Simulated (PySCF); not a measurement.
Assignment exercise: C6H9ClOSi2

Geometry:
```csv
atom,x (Å),y (Å),z (Å)
C1,3.930,-0.305,-0.766
C2,2.807,-1.212,-0.310
O3,2.927,-2.412,-0.184
C4,1.595,-0.518,-0.036
C5,0.544,0.044,0.178
C6,-0.679,0.671,0.468
Si7,-1.449,0.517,2.215
C8,-1.940,-0.230,0.552
Si9,-3.422,0.238,-0.515
Cl10,-3.794,2.208,-0.233
H11,4.252,0.308,0.075
H12,4.768,-0.902,-1.116
H13,3.583,0.357,-1.556
H14,-0.813,1.623,-0.035
H15,-0.756,-0.337,3.159
H16,-2.135,1.699,2.699
H17,-1.686,-1.282,0.455
H18,-4.601,-0.512,-0.091
H19,-3.142,0.053,-1.937
```

[PySCF 2.14.0 with density-fitted response routines: NMR shieldings at PBE0/pcSseg-1/GIAO; structure optimised with GFN2-xTB; isolated molecule; no relativistic terms; one conformer; equivalent nuclei averaged]

Scale: ¹³C (σ = 186.93 ppm), ¹H (σ = 31.72 ppm) against TMS (reference shieldings calculated alike).

**Question.** Assign these signals to the numbered atoms. ¹³C{¹H} NMR (computed): δ 186.7 (C), 106.6 (C), 84.3 (C), 36.0 (CH3), 9.5 (CH), 1.5 (CH).

**Answer.** 
```tsv
δ (ppm)	atoms	environment	reason
186.7	C2	carbonyl carbon of an ynone	–
106.6	C5	alkyne carbon	–
84.3	C4	alkyne carbon	the triple bond shields along its axis, which puts it between sp3 and sp2 carbons
36.0	C1	methyl carbon α to a carbonyl	the adjacent C=O deshields it moderately
9.5	C8	three-membered-ring carbon	carbons of three-membered rings are unusually shielded
1.5	C6	three-membered-ring carbon	–
```

**Question.** Assign these signals to the numbered atoms. ¹H NMR (500 MHz, computed): δ 5.51 (m, 1H), 5.34 (m, 1H), 3.23 (m, 1H), 3.12 (m, 1H), 2.28 (s, 3H), 1.86 (m, 1H), 0.53 (m, 1H).

**Answer.** 
5.51 → H19, hydrogen on a silicon bonded to C, Cl
5.34 → H18, hydrogen on a silicon bonded to C, Cl
3.23 → H16, hydrogen on a silicon bonded to 2 C, in a 3-membered ring
3.12 → H15, hydrogen on a silicon bonded to 2 C, in a 3-membered ring
2.28 → H11/H12/H13, hydrogen on a methyl carbon α to a carbonyl: α to C=O
1.86 → H14, hydrogen on a three-membered-ring carbon
0.53 → H17, hydrogen on a three-membered-ring carbon: cyclopropane-type protons are shielded by the ring

H16 and H15 lie closer than the usual error of such a calculation, so a measured spectrum could show them in the other order.

Shifts are as computed. Against solution values, carbons near 30 ppm lie about +3 ppm off and those near 130 ppm about +5 ppm. Of 1309 compounds with measured shifts, 239 miss one by over three times the rms of a fit or turn the order of signals round; such compounds aren't used in these exercises. Multiplicities follow the n + 1 count of equivalent neighbours, as no J values were calculated; m marks all less simple cases, F and P coupling included.

The PBE0/pcSseg-1 NMR shielding run behind this (19 atoms in its input) took 1.7 min of wall time on one thread of Arm Neoverse N1, with a peak memory of 1.1 GiB. The host was shared with other jobs, which can slow a run.
